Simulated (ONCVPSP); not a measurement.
Pseudopotential generation for W (Z = 74): ONCV, BLYP, scalar-relativistic.

| Quantity | Value |
| --- | --- |
| Element | tungsten (W) |
| Generator | ONCVPSP 4.0.1 |
| Type | optimised norm-conserving Vanderbilt (ONCV) |
| Functional | BLYP |
| Relativity | scalar-relativistic |
| Frozen core | [Kr] 4d10 |
| Valence charge | 28 |
| Reference configuration | 4f14 5s2 5p6 5d4 6s1.5 6p0.5 |
| Partial waves | 5s+6s: rc 1.45 bohr, ncon 4, nbas 7, qcut 7.7 1/bohr, 3 projectors, debl 3.2 Ha; 5p+6p: rc 2.20 bohr, ncon 3, nbas 7, qcut 6.9 1/bohr, 2 projectors; 5d: rc 2.70 bohr, ncon 4, nbas 9, qcut 6.6 1/bohr, 2 projectors, debl 1.1 Ha; 4f: rc 0.70 bohr, ncon 4, nbas 9, qcut 27.5 1/bohr, 2 projectors, debl 2.2 Ha |
| Local potential | polynomial inside 0.65 bohr (lpopt 2, dvloc0 -1 Ha) |
| Core correction | Teter function, fcfact 5.5, rcfact 1.75 |

All-electron outer shells of the reference configuration (BLYP, scalar-relativistic, ld1.x):

```
shell  level (eV)  outermost node (bohr)  outermost maximum (bohr)
   4p     -424.15                   0.24                      0.44
   4d     -238.96                   0.22                      0.45
   5s      -79.75                   0.53                      0.96
   5p      -43.86                   0.57                      1.09
   4f      -33.80                      –                      0.43
   6s       -6.16                   1.28                      2.64
   5d       -5.08                   0.63                      1.49
   6p       -1.68                   1.53                      3.70
```

Estimate the cutoffs (Ha) at which the residual kinetic energy of the hardest occupied pseudo-wave falls to 1 and 0.1 mHa per electron.

293 Ha and 323 Ha.

Does the potential have ghost states?

Ghosts flagged at negative energy: s at -98.4 eV; GHOST(+) flagged for p at 55.4 eV, d at 67.3 eV. A true bound ghost makes a file unfit for plane-wave use.

Which valence shell sets the plane-wave cutoff?

4f: 293 Ha for 1 mHa per electron, against 25 Ha for 5s.

Its largest configuration-test error is -11 meV (4f14 5s2 5p6 5d4 6s0 6p0). 1 of 4 tests not solved or not reliable.

Time and hardware: the ONCVPSP run behind this took 9 s of wall time on one thread (processor not recorded).
